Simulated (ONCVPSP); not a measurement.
**gold (Au): ONCV pseudisation with PBEsol, fully relativistic reference atom.**

```json
{"Element": "Au", "Generator": "ONCVPSP 4.0.1", "Type": "optimised norm-conserving Vanderbilt (ONCV)", "Functional": "PBEsol", "Relativity": "fully relativistic", "Frozen core": "[Kr] 4d10 4f14", "Valence charge": "19", "Reference configuration": "5s2 5p6 5d10 6s0.5 6p0.5", "Partial waves": "5s+6s: rc 1.45 bohr, ncon 4, nbas 7, qcut 6.7 1/bohr, 2 projectors; 5p+6p: rc 2.00 bohr, ncon 4, nbas 8, qcut 7 1/bohr, 2 projectors; 5d: rc 1.90 bohr, ncon 4, nbas 9, qcut 9.2 1/bohr, 2 projectors, debl 0.6 Ha", "Local potential": "polynomial inside 1.45 bohr (lpopt 1, dvloc0 4 Ha)", "Core correction": "Teter function fitted to the true core (icmod 2), fcfact 1.1"}
```

Open shells are filled in proportion to 2j + 1.

All-electron outer shells of the reference configuration (PBEsol, scalar-relativistic, ld1.x):

| shell | level (eV) | outermost node (bohr) | outermost maximum (bohr) |
| --- | --- | --- | --- |
| 4d | -326.91 | 0.20 | 0.41 |
| 5s | -109.61 | 0.48 | 0.84 |
| 4f | -82.35 | – | 0.37 |
| 5p | -60.99 | 0.52 | 0.96 |
| 5d | -8.05 | 0.56 | 1.21 |
| 6s | -6.67 | 1.11 | 2.29 |
| 6p | -1.32 | 1.32 | 3.47 |

Calculated quality:

| Quantity | Value |
| --- | --- |
| Cutoffs needed | 23 Ha and 55 Ha (the cutoffs (Ha) at which the residual kinetic energy of the hardest occupied pseudo-wave falls to 1 and 0.1 mHa per electron) |
| Ghost test | no bound ghost flagged; no localised positive-energy state flagged |
| Configuration tests | 2 of 4 tests not solved or not reliable |
| rms error of d²Exc/dni dnj | 7.80 mHa without and 3.41 mHa with the model core |

Generation and tests took about 6.7 s on one core of a shared server CPU.
